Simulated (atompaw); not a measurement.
# Building the PAW (atompaw) potential for Hg (Z = 80) (PBE, non-relativistic).

The input file (atompaw 4.2.0.5):

```
Hg 80
GGA-PBE loggrid 2001 logderivrange -7 5 301
6 6 5 4 0 0
6 0 1
6 1 0
0 0 0
c
c
c
c
c
v
c
c
c
v
v
c
c
v
c
2
2.25 1.95 1.80 2.15
y
1.1
n
n
y
-0.85
n
custom polynom2 7 10 vanderbiltortho sinc
3 0 troulliermartins
2.25
2.25
1.30
2.25
1.45
2.25
PWSCFOUT
UPFDX 0.0125d0 UPFXMIN -7.d0 UPFZMESH 80.d0
END
```

Command:

```bash
atompaw < Hg.input > Hg.log
```

The program printed (summary file):

```
[... start of the log left out ...]
   Valence                  :     -895.43183369573512

 PAW parameters:
       lmax =            2
         rc =    2.2599347924361353
        irc =         1482
   rc_shape =    1.9562210757454683
    rc_vloc =    1.8013652190821421
    rc_core =    2.1537896756606765
   Vloc: Norm-conserving Troullier-Martins with l= 3;e=   0.0000E+00
   Projector type: improved polynomial pseudization + Vanderbilt ortho.
   Sinc^2 compensation charge shape zeroed at   1.9562E+00

 Number of basis functions     6
 No.   n  nodes  l      Energy         Cp coeff         Occ
  1    6    5    0   -0.8972142E+00  0.2772367E+02  0.1000000E+01
  2  999    6    0    0.1100000E+01  0.1358421E+01  0.0000000E+00
  3    5    3    1   -0.5120195E+01  0.8088145E+00  0.6000000E+01
  4    6    4    1   -0.5315731E+00  0.5384441E+01  0.0000000E+00
  5    5    2    2   -0.1495369E+01  0.1232013E+02  0.1000000E+02
  6  999    3    2   -0.8500000E+00  0.9385108E-01  0.0000000E+00

 Eigenvalues of overlap operator (in the basis of projectors):
    1       -4.83509196E+00
    2        6.86123624E-02
    3        5.20585056E-01
    4        2.43912416E+02
    5        1.98788730E+03
    6        8.32071750E+04

The overlap operator has at least one negative eigenvalue!
It might be not positive definite...
Program is stopping.
This probably means that your projectors are too similar
or that your PAW basis is incomplete.
Advice: try to change your input parameters (f.i. : reference energies).
```

The run stopped because the overlap operator built from these waves and projectors is not positive definite.

The run took about 0.62 s on one core of a shared server CPU.
